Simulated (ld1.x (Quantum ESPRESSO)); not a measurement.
## Logarithmic derivatives: Cu (Z = 29), TM

Cu, norm-conserving Troullier–Martins (Kleinman–Bylander form), made with ld1.x (Quantum ESPRESSO) 7.5 (PBEsol, fully relativistic). Core [Ar], reference 3d10 4s1 4p0. Waves: 4p (bound, empty): rc 2.25 bohr; 3d (bound): rc 0.75 bohr; 4s (bound): rc 2.35 bohr. Local part: the s channel. Core correction: Bessel-smoothed model core inside 0.75 bohr.

Open shells are filled in proportion to 2j + 1 (rel_dist='average').

The phase is arctan(r·u′/u) with u = r·R(r), unwrapped; energies in Ry, scanned from -2 to 5 Ry. A pole is an energy at which the radial function vanishes at the test radius. The pseudo phase is shifted by a multiple of π to meet the all-electron one at the reference energy, and phase errors are pseudo minus all-electron; the curves can meet again beyond the range given. Levels narrower than the energy grid can be missing from the lists of poles.

```tsv
channel	radius (bohr)	reference energy (Ry)	poles, all-electron	poles, pseudo	unbroken range about the reference energy with phases within 0.05 rad	phase error 1 Ry above the reference energy (rad)
s	2.56	-0.34	1.37	1.28	below 2.5	-0.007
p1/2	2.56	-0.05	2.40	2.42	below 4.8	+0.000
p3/2	2.56	-0.05	2.46	2.43	the whole range	-0.003
d3/2	2.56	-0.38	-0.28, 4.38	-0.28	below 0.8	+0.032
d5/2	2.56	-0.36	-0.25, 4.39	-0.25	below 0.8	+0.033
```

Phases in the d3/2 channel:

| E (Ry) | all-electron | pseudo |
| --- | --- | --- |
| -2.00 | 1.314 | 1.315 |
| -1.52 | 1.279 | 1.281 |
| -1.04 | 1.214 | 1.218 |
| -0.56 | 0.856 | 0.867 |
| -0.08 | -1.773 | -1.765 |
| 0.40 | -1.942 | -1.921 |
| 0.88 | -2.121 | -2.065 |
| 1.36 | -2.503 | -2.319 |
| 1.84 | -3.412 | -2.901 |
| 2.32 | -4.150 | -3.763 |
| 2.80 | -4.432 | -4.227 |
| 3.28 | -4.564 | -4.430 |
| 3.76 | -4.643 | -4.537 |
| 4.24 | -4.699 | -4.604 |
| 4.72 | -4.745 | -4.651 |

Timing: the calculation behind this took 1.7 s of wall time on one thread (processor not recorded).
